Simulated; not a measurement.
Harmonic frequencies (cm⁻¹) at PBE0-D4/def2-TZVP from the program: 74, 121, 313, 316, 413, 564, 666, 669, 747, 777, 867, 1921, 1945, 2108, 2115.

Task: Which molecule is it?
A. `CC(N)=O`
B. `[F][GeH2][AlH2]`
C. `[O]1[AlH][SiH2][SiH2]1`
D. `[F][AlH][GeH3]`

Result: B.

Wall-clock times of runs on species here: PBE0-D4/def2-TZVP vibrational analysis (4 runs), 54 s to 2.9 min each. They ran on 2 to 4 threads of AMD EPYC 7R13 or Arm Neoverse V1. Shared hosts; development build.
